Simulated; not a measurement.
The numbers below are computed, except where a source is named.
Kinetic energies: the exact non-interacting value of the Kohn-Sham orbitals and orbital-free approximations, in hartree. Species: Bk4+ [Rn] 5f7; Mo+ [Kr] 4d5. Code: a radial shooting solver on a logarithmic mesh with Libxc functionals. Model: non-relativistic Kohn-Sham, exchange-only B88, spin-polarised, spherical densities, point nucleus. Every spin shell is full or empty, so the densities are truly spherical. Functionals are evaluated on that one density, not self-consistently.

functional	Bk4+	Mo+
exact	29097.2	3975.36
Thomas-Fermi	27839	3753.7
von Weizsacker	9654.9	1750.7
TF + vW	37494	5504.4
TF + vW/9	28912	3948.3
TF + vW/5	29770	4103.9
revAPBEK	29151	3988.7
Perdew 92	28914	3948.6
Thakkar	28860	3955.3
Pearson	28873	3936.8
PG1	32453	4618.8

Run times: of two timed runs behind this, the shorter needed 0.28 s of wall time and the longer 0.46 s, on one thread (processor not recorded).
